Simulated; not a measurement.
All-electron atom: Es V in [Rn] 5f8 7s1 (not the ground configuration).

Calculated with a radial shooting solver on a logarithmic mesh with Libxc functionals: scalar-relativistic Kohn-Sham, BLYP, spin-polarised, spherical densities, point nucleus; open shells are filled with parallel spins first (spin-orbit coupling, left out, can overturn this in heavy ions).

Energy parts (eV):
total: -920527.80
kinetic: 1124737.86
electron-nucleus: -2364017.18
Hartree: 333442.53
exchange-correlation: -14691.00

Orbitals (lengths in bohr, moments of r in powers of bohr; <r^-3> diverges for s and p1/2):
orbital  occ.  eigenvalue (eV)   <1/r>      <r^2>  <r^-3>
1s up       1        -139443.2   142.0  0.0002103       -
1s down     1        -139443.2   142.0  0.0002103       -
2s up       1        -26878.71   33.45   0.003112       -
2s down     1        -26878.66   33.45   0.003112       -
2p up       3        -21660.31   26.56   0.002917   65440
2p down     3        -21660.26   26.56   0.002917   65440
3s up       1        -6984.141   12.21    0.01999       -
3s down     1        -6983.195   12.22    0.01999       -
3p up       3        -5561.906   10.31    0.02219   16340
3p down     3        -5560.899   10.31    0.02219   16350
3d up       5        -4476.760   9.473    0.01861    1685
3d down     5        -4475.961   9.474    0.01860    1686
4s up       1        -1894.631   5.349    0.09081       -
4s down     1        -1894.013   5.348    0.09082       -
4p up       3        -1432.111   4.593     0.1086    4469
4p down     3        -1431.595   4.593     0.1086    4468
4d up       5        -1018.939   4.144     0.1175   426.1
4d down     5        -1018.360   4.144     0.1174   426.0
4f up       7        -598.6111   3.806     0.1117   98.04
4f down     7        -597.6979   3.806     0.1116   98.03
5s up       1        -478.1948   2.468     0.3719       -
5s down     1        -475.3348   2.476     0.3703       -
5p up       3        -330.4487   2.099     0.4793    1147
5p down     3        -326.8280   2.106     0.4772    1157
5d up       5        -189.2190   1.769     0.6413   92.53
5d down     5        -185.0874   1.774     0.6397   93.27
6s up       1        -110.2025   1.088      1.673       -
6s down     1        -106.8218   1.077      1.700       -
6p up       3         -72.3741  0.8707      2.488   210.7
6p down     3         -69.9019  0.8579      2.544   202.3
5f up       7         -58.8450   1.283      1.221   12.47
5f down     1         -54.8393   1.271      1.261   12.29
7s up       1         -36.7410  0.4786      7.852       -
7s down     0         -35.5448  0.4724      8.071       -

The highest occupied level is 7s up at -36.741 eV. The density falls to 0.001 e/bohr^3 at r = 3.77 bohr. Summed over all electrons, <r^2> = 50.10 bohr^2, which gives a Langevin (diamagnetic) susceptibility term of -39.7 x 10^-6 cm^3/mol. Spin moment in Bohr magnetons: 7.

Timing: the run behind this took 0.36 s on one thread (processor not recorded).
